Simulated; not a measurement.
Reaction (ligand exchange at a B–N bond): `NB(O)NCF` + CH₃OH → `COB(N)O` + `NCF`

Gas-phase electronic energies from the program, PBE0-D4/def2-TZVP geometries. CCSD(T)/CBS adds triple-zeta CCSD(T) − MP2 to the extrapolated MP2 energy (def2 sets, frozen cores). This one scheme is used for every species. One conformer a species, not always the lowest.

```
   species  CCSD(T)/CBS(def2) energy (Eh)
`NB(O)NCF`                     -350.96699
     CH₃OH                     -115.61712
 `COB(N)O`                     -271.65130
     `NCF`                     -194.94856
```

(1) Work out ΔE.

Largest T1 diagnostic among the species: 0.011.

## Answers

(1) ΔE = (-271.65130) + (-194.94856) − (-350.96699) − (-115.61712) = -0.01575 Eh = -41.4 kJ/mol.

Leaving LDA and LC-ωPBE aside and taking each functional with its dispersion term where it has one, the values, not all of them listed here, spread over 8.5 kJ/mol, from B97M-V to revPBE-D4. At CCSD(T), def2-SVP lies −7.1 kJ/mol from the extrapolated value and def2-TZVPP −0.8 kJ/mol. In def2-TZVPP, CCSD(T) changes the Hartree–Fock value by +8.3 kJ/mol (the triples alone add +0.8 kJ/mol) and MP2 changes it by +9.2 kJ/mol.

Wall times of runs on species here (6 to 12 atoms): revPBE-D4/def2-TZVPP single point (4 runs), 0.85 to 1.6 s each; PBE0-D4/def2-TZVP vibrational analysis (4 runs), 29 s to 1.9 min each. They ran on 2 to 4 threads of Arm Neoverse V2 or Intel Xeon 6975P-C (where recorded). Some hosts were shared, and the program was a development build.
